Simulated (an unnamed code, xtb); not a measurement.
# C5H7ClO: which of two isomers lies lower

Structure I: `C[C@@H]1CC=C(Cl)O1`, a singlet. Structure II: `ClC1=CCCCO1`, a singlet. Both are isolated molecules in the gas phase, relaxed with r2SCAN-D4/def2-SVP; the shapes shown needn't be the lowest conformers.

I (Å):

```yaml
atoms:
  - { symbol: C, position_ang: [-0.5781, -0.0004, -0.7411] }
  - { symbol: C, position_ang: [-1.3084, 1.2581, -0.3198] }
  - { symbol: C, position_ang: [-0.5559, 2.0801, 0.7578] }
  - { symbol: C, position_ang: [-1.3075, 1.7095, 2.0090] }
  - { symbol: C, position_ang: [-2.4194, 1.0618, 1.6244] }
  - { symbol: Cl, position_ang: [-3.6969, 0.4548, 2.5943] }
  - { symbol: O, position_ang: [-2.5743, 0.8595, 0.2994] }
  - { symbol: H, position_ang: [-1.2076, -0.6125, -1.4035] }
  - { symbol: H, position_ang: [-0.3121, -0.5995, 0.1446] }
  - { symbol: H, position_ang: [0.3488, 0.2594, -1.2764] }
  - { symbol: H, position_ang: [-1.5836, 1.8639, -1.1971] }
  - { symbol: H, position_ang: [0.5122, 1.8000, 0.7867] }
  - { symbol: H, position_ang: [-0.5961, 3.1678, 0.5585] }
  - { symbol: H, position_ang: [-1.0425, 1.9670, 3.0322] }
```

II (Å):

```xyz
14

C    -1.9194   -0.0110   -0.3727
C    -0.5832    0.1451   -0.4020
C     0.0919    1.1675    0.4710
C    -0.8954    1.7116    1.5044
C    -2.2435    1.9498    0.8463
Cl   -2.7389   -1.2438   -1.2799
O    -2.7937    0.7277    0.3337
H     0.0045   -0.5064   -1.0509
H     0.5007    1.9934   -0.1433
H     0.9628    0.7150    0.9771
H    -0.5327    2.6481    1.9579
H    -1.0310    0.9826    2.3218
H    -2.1470    2.6644    0.0066
H    -2.9958    2.3321    1.5499
```

Which of the two would you expect CCSD(T)/def2-SVP + ΔMP2/def2-TZVPP electronic energies to favour?

Too close to call at this level: CCSD(T)/def2-SVP + ΔMP2/def2-TZVPP gives E(II) − E(I) = −1.18 kcal/mol.

The same difference at several levels:

```json
{"level": "GFN2-xTB", "geometry": "GFN2-xTB", "E(II) − E(I) (kcal/mol)": "−1.85", "departure from the last row (kcal/mol)": "−0.67", "job, with rough time for the two": "optimisation"}
{"level": "HF/STO-3G", "geometry": "GFN2-xTB", "E(II) − E(I) (kcal/mol)": "−2.07", "departure from the last row (kcal/mol)": "−0.89", "job, with rough time for the two": "single point, 0.4 s"}
{"level": "r2SCAN-D4/def2-SVP//GFN2-xTB", "geometry": "GFN2-xTB", "E(II) − E(I) (kcal/mol)": "−2.95", "departure from the last row (kcal/mol)": "−1.77", "job, with rough time for the two": "single point, 4.2 s"}
{"level": "r2SCAN-D4/def2-SVP", "geometry": "r2SCAN-D4/def2-SVP", "E(II) − E(I) (kcal/mol)": "−2.62", "departure from the last row (kcal/mol)": "−1.44", "job, with rough time for the two": "optimisation, 49 s"}
{"level": "HF/def2-SVP", "geometry": "r2SCAN-D4/def2-SVP", "E(II) − E(I) (kcal/mol)": "−3.09", "departure from the last row (kcal/mol)": "−1.91", "job, with rough time for the two": "part of the CCSD(T) run"}
{"level": "MP2/def2-SVP", "geometry": "r2SCAN-D4/def2-SVP", "E(II) − E(I) (kcal/mol)": "−2.02", "departure from the last row (kcal/mol)": "−0.84", "job, with rough time for the two": "part of the CCSD(T) run"}
{"level": "CCSD(T)/def2-SVP", "geometry": "r2SCAN-D4/def2-SVP", "E(II) − E(I) (kcal/mol)": "−2.19", "departure from the last row (kcal/mol)": "−1.00", "job, with rough time for the two": "single point"}
{"level": "CCSD(T)/def2-SVP + ΔMP2/def2-TZVPP", "geometry": "r2SCAN-D4/def2-SVP", "E(II) − E(I) (kcal/mol)": "−1.18", "departure from the last row (kcal/mol)": "", "job, with rough time for the two": "single point, 72 s"}
```

As drawn, both hold the same kinds of bond in the same numbers. Structure I has 1 methyl group, II 0. Structure I has a 5-membered ring, II a 6-membered ring.

The largest departure from CCSD(T)/def2-SVP + ΔMP2/def2-TZVPP is that of HF/def2-SVP, 1.91 kcal/mol. The last row adds to CCSD(T) the change of the MP2 difference between the two basis sets, here +1.00 kcal/mol.

With thermal terms from frequencies at re-optimised GFN2-xTB minima (ideal gas, soft modes damped towards free rotors, one conformer each, 298.15 K, 1 atm): the zero-point term adds +0.71 kcal/mol; ΔH is −0.78 and ΔG −0.02 kcal/mol.

The correlated steps freeze 11 core orbitals. Mirror images aren't counted in ΔG. Programs: unnamed code, xtb 6.7.1; the last row on 4 threads of Arm Neoverse V1 on a shared host.
